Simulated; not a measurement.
Diphenyliodonium bromide (C₁₂H₁₀BrI). Charge 0, multiplicity 1. Geometry PBE-D4/def2-SVP; atoms count from 1.

```tsv
atom	x (Å)	y (Å)	z (Å)
Br1	-1.289	-1.888	0.872
C2	-4.110	2.761	-0.085
C3	-3.128	2.975	-1.063
C4	-1.919	2.253	-1.018
C5	-1.736	1.343	0.024
I6	0.340	0.513	0.116
C7	1.913	-1.084	0.022
C8	2.875	-0.830	-0.957
C9	4.011	-1.663	-0.999
C10	4.144	-2.715	-0.082
C11	3.148	-2.946	0.883
C12	2.006	-2.127	0.938
C13	-2.695	1.098	1.005
C14	-3.894	1.829	0.945
H15	-5.058	3.319	-0.129
H16	-3.300	3.692	-1.880
H17	-1.145	2.413	-1.786
H18	2.763	-0.003	-1.677
H19	4.781	-1.488	-1.766
H20	5.029	-3.369	-0.123
H21	3.255	-3.771	1.604
H22	1.196	-2.309	1.661
H23	-2.522	0.335	1.779
H24	-4.665	1.664	1.714
```

In the def2 sets I takes a core potential; there is no spin–orbit coupling.

Q: Estimate the Mulliken populations from the PBE0/def2-TZVP orbitals of the program.

A: 
```csv
atom,charge (e)
Br1,-0.47
C2,-0.12
C3,-0.10
C4,-0.22
C5,0.15
I6,0.21
C7,0.15
C8,-0.22
C9,-0.11
C10,-0.12
C11,-0.11
C12,-0.16
C13,-0.16
C14,-0.11
H15,0.13
H16,0.13
H17,0.13
H18,0.13
H19,0.13
H20,0.13
H21,0.13
H22,0.17
H23,0.17
H24,0.13
```
Mulliken values depend strongly on the basis.

Q: And the Mayer bond orders between heavy atoms (over 0.3)?

A: Br1–I6 0.43 (3.00 Å); C2–C3 1.44 (1.40 Å); C2–C14 1.41 (1.41 Å); C3–C4 1.39 (1.41 Å); C4–C5 1.40 (1.40 Å); C5–I6 0.79 (2.24 Å); C5–C13 1.39 (1.39 Å); I6–C7 0.78 (2.24 Å); C7–C8 1.39 (1.40 Å); C7–C12 1.39 (1.39 Å); C8–C9 1.39 (1.41 Å); C9–C10 1.44 (1.40 Å); C10–C11 1.41 (1.41 Å); C11–C12 1.42 (1.41 Å); C13–C14 1.42 (1.41 Å).
